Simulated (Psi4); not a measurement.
Mn, charge -1, singlet (a state made from the parent by changing its charge) (a gas-phase anion, which may not be bound at this level); PBE0/6-31G** in Psi4 1.11.

Psi4 was given this input:
```
memory 2 GB

molecule {
-1 1
Mn    0.00000000    0.00000000    0.00000000
}

set {
  basis 6-31g**
}

energy('pbe0')
print_variables()
```

### Question
What does Psi4 print? Leave out banner, timings and long lists.

### Answer

```
   => Loading Basis Set <=

    Name: 6-31G**
    Role: ORBITAL
    Keyword: BASIS

         ---------------------------------------------------------
                                   SCF
               by Justin Turney, Rob Parrish, Andy Simmonett
                          and Daniel G. A. Smith
                              RKS Reference
         ---------------------------------------------------------

  ==> Geometry <==

    Molecular point group: d2h
    Geometry (in Angstrom), charge = -1, multiplicity = 1:

       Center              X                  Y                   Z               Mass
    ------------   -----------------  -----------------  -----------------  -----------------
         MN           0.000000000000     0.000000000000     0.000000000000    54.938043910000

  Running in d2h symmetry.

  Rotational constants: A = ************  B = ************  C = ************ [cm^-1]
  Rotational constants: A = ************  B = ************  C = ************ [MHz]
  Nuclear repulsion =    0.000000000000000

  Charge       = -1
  Multiplicity = 1
  Electrons    = 26
  Nalpha       = 13
  Nbeta        = 13

  ==> Algorithm <==

  SCF Algorithm Type is DF.
  DIIS enabled.
  MOM disabled.
  Fractional occupation disabled.
  Guess Type is CORE.
  Energy threshold   = 1.00e-06
  Density threshold  = 1.00e-06
  Integral threshold = 1.00e-12

  ==> Primary Basis <==

  Basis Set: 6-31G**
    Blend: 6-31G**
    Number of shells: 12
    Number of basis functions: 39
    Number of Cartesian functions: 39
    Spherical Harmonics?: false
    Max angular momentum: 3

  ==> DFT Potential <==

   => LibXC <=

    Version 7.1.2
    S. Lehtola, C. Steigemann, M. J. T. Oliveira, and M. A. L. Marques,  SoftwareX 7, 1–5 (2018) (10.1016/j.softx.2017.11.002)

   => Composite Functional: PBE0 <=

    PBE0 Hyb-GGA Exchange-Correlation Functional

    C. Adamo and V. Barone,  J. Chem. Phys. 110, 6158 (1999) (10.1063/1.478522)
    M. Ernzerhof and G. E. Scuseria,  J. Chem. Phys. 110, 5029 (1999) (10.1063/1.478401)

    Deriv               =              1
    GGA                 =           TRUE
    Meta                =          FALSE

    Exchange Hybrid     =           TRUE
    MP2 Hybrid          =          FALSE

   => Exchange Functionals <=

    0.7500   Perdew, Burke & Ernzerhof

   => Exact (HF) Exchange <=

    0.2500               HF

   => Correlation Functionals <=

    1.0000   Perdew, Burke & Ernzerhof

   => LibXC Density Thresholds  <==

    XC_HYB_GGA_XC_PBEH:  1.00E-15

   => Molecular Quadrature <=

    Radial Scheme          =       TREUTLER
    Pruning Scheme         =           NONE
    Nuclear Scheme         =       TREUTLER

    Blocking Scheme        =         OCTREE
    BS radius alpha        =              1
    Pruning alpha          =              1
    Radial Points          =             75
    Spherical Points       =            302
    Total Points           =          21436
    Total Blocks           =            240
    Max Points             =            251
    Max Functions          =             39
    Weights Tolerance      =       1.00E-15

   => Loading Basis Set <=

    Name: (6-31G** AUX)
    Role: JKFIT
    Keyword: DF_BASIS_SCF

  ==> Integral Setup <==

  SCF_SUBTYPE=INCORE selected. In-core MEM_DF algorithm will be used.
  Using in-core AOs.

  ==> MemDFJK: Density-Fitted J/K Matrices <==

    J tasked:                   Yes
    K tasked:                   Yes
    wK tasked:                   No
    Algorithm:                 Core
    Schwarz Cutoff:           1E-12
    Mask sparsity (%):       0.0000
    Fitting Condition:        1E-10

   => Auxiliary Basis Set <=

  Basis Set: (6-31G** AUX)
    Blend: DEF2-UNIVERSAL-JKFIT
    Number of shells: 58
    Number of basis functions: 377
    Number of Cartesian functions: 377
    Spherical Harmonics?: false
    Max angular momentum: 6

  Minimum eigenvalue in the overlap matrix is 1.9654440320E-03.
[...]
    NB   [     4,    1,    1,    1,    0,    2,    2,    2 ]

   @DF-RKS iter  93: -1142.41889744652508    7.25370e+00   1.46123e-01 ADIIS
    Occupation by irrep:
             Ag   B1g   B2g   B3g    Au   B1u   B2u   B3u
    DOCC [     4,    0,    0,    0,    0,    3,    3,    3 ]
    NA   [     4,    0,    0,    0,    0,    3,    3,    3 ]
    NB   [     4,    0,    0,    0,    0,    3,    3,    3 ]

   @DF-RKS iter  94: -1150.34028733189325   -7.92139e+00   9.21093e-03 ADIIS/DIIS
    Occupation by irrep:
             Ag   B1g   B2g   B3g    Au   B1u   B2u   B3u
    DOCC [     4,    1,    0,    1,    0,    2,    3,    2 ]
    NA   [     4,    1,    0,    1,    0,    2,    3,    2 ]
    NB   [     4,    1,    0,    1,    0,    2,    3,    2 ]

   @DF-RKS iter  95: -1142.24596950069940    8.09432e+00   1.48119e-01 ADIIS
    Occupation by irrep:
             Ag   B1g   B2g   B3g    Au   B1u   B2u   B3u
    DOCC [     4,    0,    0,    0,    0,    3,    3,    3 ]
    NA   [     4,    0,    0,    0,    0,    3,    3,    3 ]
    NB   [     4,    0,    0,    0,    0,    3,    3,    3 ]

   @DF-RKS iter  96: -1149.69187767048561   -7.44591e+00   5.88285e-02 ADIIS/DIIS
    Occupation by irrep:
             Ag   B1g   B2g   B3g    Au   B1u   B2u   B3u
    DOCC [     4,    1,    1,    1,    0,    2,    2,    2 ]
    NA   [     4,    1,    1,    1,    0,    2,    2,    2 ]
    NB   [     4,    1,    1,    1,    0,    2,    2,    2 ]

   @DF-RKS iter  97: -1142.41548588723094    7.27639e+00   1.46359e-01 ADIIS
    Occupation by irrep:
             Ag   B1g   B2g   B3g    Au   B1u   B2u   B3u
    DOCC [     4,    0,    0,    0,    0,    3,    3,    3 ]
    NA   [     4,    0,    0,    0,    0,    3,    3,    3 ]
    NB   [     4,    0,    0,    0,    0,    3,    3,    3 ]

   @DF-RKS iter  98: -1150.34136942668442   -7.92588e+00   8.46335e-03 ADIIS/DIIS
    Occupation by irrep:
             Ag   B1g   B2g   B3g    Au   B1u   B2u   B3u
    DOCC [     4,    1,    1,    1,    0,    2,    2,    2 ]
    NA   [     4,    1,    1,    1,    0,    2,    2,    2 ]
    NB   [     4,    1,    1,    1,    0,    2,    2,    2 ]

   @DF-RKS iter  99: -1142.35784792083200    7.98352e+00   1.46451e-01 ADIIS
    Occupation by irrep:
             Ag   B1g   B2g   B3g    Au   B1u   B2u   B3u
    DOCC [     4,    0,    0,    0,    0,    3,    3,    3 ]
    NA   [     4,    0,    0,    0,    0,    3,    3,    3 ]
    NB   [     4,    0,    0,    0,    0,    3,    3,    3 ]

   @DF-RKS iter 100: -1150.34157078389535   -7.98372e+00   8.33651e-03 ADIIS/DIIS

PsiException: Could not converge SCF iterations in 100 iterations.

  Failed to converge.

Traceback (most recent call last):
  File "psi4", line 375, in <module>
  File "<string>", line 21, in <module>
  File "site-packages/psi4/driver/driver.py", line 533, in energy
  File "site-packages/psi4/driver/procrouting/proc.py", line 2760, in run_scf
  File "site-packages/psi4/driver/procrouting/proc.py", line 2047, in scf_helper
  File "site-packages/psi4/driver/procrouting/scf_proc/scf_iterator.py", line 93, in scf_compute_energy
  File "site-packages/psi4/driver/procrouting/scf_proc/scf_iterator.py", line 86, in scf_compute_energy
  File "site-packages/psi4/driver/procrouting/scf_proc/scf_iterator.py", line 609, in scf_iterate

psi4.driver.p4util.exceptions.SCFConvergenceError: Could not converge SCF iterations in 100 iterations.

Printing out the relevant lines from the Psithon --> Python processed input file:
    -1 1
    Mn    0.00000000    0.00000000    0.00000000
    """)
    core.IO.set_default_namespace("")
    core.set_global_option("BASIS", "6-31g**")
--> energy('pbe0')
    print_variables()

!-------------------------------------------------------!
!                                                       !
!  Could not converge SCF iterations in 100 iterations. !
!                                                       !
!-------------------------------------------------------!
```

The run did not converge; its last values are not results.
